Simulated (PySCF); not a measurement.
Polarisability of `CC#CC#CC(=O)[O-]`

Species: C6H3O2 (charge -1).
Cartesian coordinates in Å at the GFN2-xTB level; atoms count from 1:
```
atom  x, y, z in Å
C1    -2.1952    2.0951    0.3912
C2    -1.1479    1.0995    0.2799
C3    -0.2767    0.2676    0.1870
C4     0.7043   -0.6696    0.0858
C5     1.5777   -1.5073   -0.0053
C6     2.6722   -2.5506   -0.1211
O7     3.8046   -2.0842   -0.2967
O8     2.2774   -3.7189   -0.0240
H9    -3.1772    1.6158    0.4091
H10   -2.0739    2.6729    1.3107
H11   -2.1599    2.7825   -0.4576
```

Level: PBE0/def2-SVPD (PySCF), static field, nuclei fixed, core orbitals frozen in the response. The polarisability tensor in these axes (au):

```
x   124.58 -54.81  -8.33
y   -54.81 119.78   4.88
z    -8.33   4.88  53.99
```

**Question.** Give the principal values, the mean and the anisotropy Δα = √{½[(α1 − α2)² + (α2 − α3)² + (α1 − α3)²]}.

**Answer.** Principal values 52.93, 67.67 and 177.76 au; mean 99.45 au = 14.74 Å³ = 16.40 × 10⁻⁴⁰ C²·m²/J; Δα = 118.15 au (119 % of the mean).

**Question.** What are the principal values of the traceless quadrupole moment, Θ = ½Σq(3rr − r²1), about the centre of nuclear charge?

**Answer.** -31.47, 8.74, 22.73 D·Å. The values depend on the origin, since the species is charged. The electronic extent ⟨r²⟩ about the same centre is 1735 bohr², a root-mean-square distance of 2.95 Å for the 56 electrons.

**Question.** Rayleigh depolarisation ratio (linearly polarised light, static tensor)?

**Answer.** ρ = 3Δα²/(45ᾱ² + 4Δα²) = 41878.2/(445084 + 55837.5) = 0.0836.

**Question.** Give the principal axes and the span of the nuclei along them.

**Answer.** Largest value along (0.72, -0.69, -0.08), where the nuclei span 7.64 Å; middle along (0.67, 0.72, -0.15), 2.25 Å; least along (0.16, 0.06, 0.99), 1.75 Å. The response follows the extents in order.

Geometry: GFN2-xTB; no solvent, vibrations or thermal averaging.

Run time: the TDDFT PBE0/def2-SVPD run behind this (11 atoms in its input) needed 29 s (wall time) on one thread of Arm Neoverse V1, with a peak memory of 0.83 GiB. The host was shared with other jobs, which can slow a run.
